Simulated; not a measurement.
Coulomb parameter of the 3d shell of the iron ion Fe+ in the model configuration [Ar] 3d6 4s1, as a second difference U = [E(n + 0.25) + E(n - 0.25) - 2 E(n)] / (0.25)^2 with all orbitals relaxed. "Bare": the charge of the atom changes with n. "Screened": the 4s shell takes up the change at fixed total charge, which measures U(3d,3d) + U(4s,4s) - 2 U(3d,4s). Calculated with a radial shooting solver on a logarithmic mesh with Libxc functionals: scalar-relativistic Kohn-Sham, PBE, spin-unpolarised, spherical densities, point nucleus. Estimate both.

Answer. U(bare) = 14.198 eV, U(screened by 4s) = 3.386 eV, against the Slater integral F0(3d,3d) = 22.951 eV with frozen orbitals.

Timing: 5 timed runs behind this took 0.09 to 0.1 s of wall time each (median 0.09 s), on one thread (processor not recorded).
